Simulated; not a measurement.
Reactions of BFGeH₆OSi (`[BH2][GeH2][O][SiH2]F`).

Gas-phase electronic energies from the program, PBE0-D4/def2-TZVP geometries. CCSD(T)/CBS is the MP2 limit (def2-TZVPP, def2-QZVPP) plus CCSD(T) − MP2 in def2-TZVPP, frozen cores. This one scheme is used for every species, atoms too. DFT in def2-TZVPP. Open shells (•) are unrestricted, without spin–orbit coupling. Spin–orbit coupling would lower the free atoms: a little for B, F, O, Si; clearly for Ge. Bonds to Ga, Ge are less sure, by a few kJ/mol each and by 10 to 20 or more in all where they break to atoms, as the def2 sets lack core-valence functions. Scalar relativity is left out up to krypton. One conformer a species, not always the lowest.

```tsv
reaction	CCSD(T)/CBS(def2) (kJ/mol)
`[BH2][GeH2][O][SiH2]F` + `F[SiH2]N[SiH3]` → `BN([SiH3])[SiH2]F` + `F[SiH2][O][GeH3]`	-132
`[BH2][GeH2][O][SiH2]F` + `F[SiH3]` → `[BH2][GeH2][F]` + `F[SiH2]O[SiH3]`	8
`[BH2][GeH2][O][SiH2]F` + `C=C=N` → `F[SiH2][O][GeH3]` + `BN=C=C`	-136
`[BH2][GeH2][O][SiH2]F` + `COCO` → `OCO[SiH2]F` + `[BH2][GeH2][O]C`	33
`[BH2][GeH2][O][SiH2]F` → B• + F• + Ge• + 6 H• + O• + Si•	?
`[BH2][GeH2][O][SiH2]F` + `B[SiH2][SiH2][SiH3]` → `[BH2][GeH2][SiH2][SiH3]` + `B[SiH2]O[SiH2]F`	-80
`[BH2][GeH2][O][SiH2]F` + `C[SiH2]C=O` → `O=C[SiH2][SiH2]F` + `[BH2][GeH2][O]C`	?
`[BH2][GeH2][O][SiH2]F` + PH₃ → `[BH2][GeH2][PH2]` + `O[SiH2]F`	9
`[BH2][GeH2][O][SiH2]F` + `[Cl][GaH2]` → `F[SiH2][O][GeH2][Cl]` + `[BH2][GaH2]`	?
`[BH2][GeH2][O][SiH2]F` + `O[SiH](F)F` → `F[SiH2]O[SiH](F)F` + `[BH2][GeH2][OH]`	1
```

(1) Fill in the missing values. (An estimate is asked.)

Largest T1 diagnostic: 0.017, for `BN=C=C`.

Results:

(1) Computed: `[BH2][GeH2][O][SiH2]F` → B• + F• + Ge• + 6 H• + O• + Si•: +3711.7 kJ/mol; `[BH2][GeH2][O][SiH2]F` + `C[SiH2]C=O` → `O=C[SiH2][SiH2]F` + `[BH2][GeH2][O]C`: +235.7 kJ/mol; `[BH2][GeH2][O][SiH2]F` + `[Cl][GaH2]` → `F[SiH2][O][GeH2][Cl]` + `[BH2][GaH2]`: +49.9 kJ/mol.

Wall times of runs on species here (4 to 13 atoms): PBE0-D4/def2-TZVPP single point (26 runs), 0.55 to 6.5 s each on 2 to 4 threads; MP2/def2-QZVPP single point (20 runs), 7 to 39 s each on 2 to 4 threads; PBE0-D4/def2-TZVP relaxation (26 runs), 2.5 s to 2.5 min each on 2 to 4 threads, plus one NVIDIA H100 GPU for one of the runs; CCSD(T)/def2-TZVPP single point (26 runs), 1 s to 6.8 min each on 2 to 4 threads, plus one NVIDIA H100 GPU for 2 of the runs. They ran on various AMD EPYC, Arm Neoverse and Intel Xeon processors (where recorded). Some hosts and some GPUs were shared, and the program was a development build.
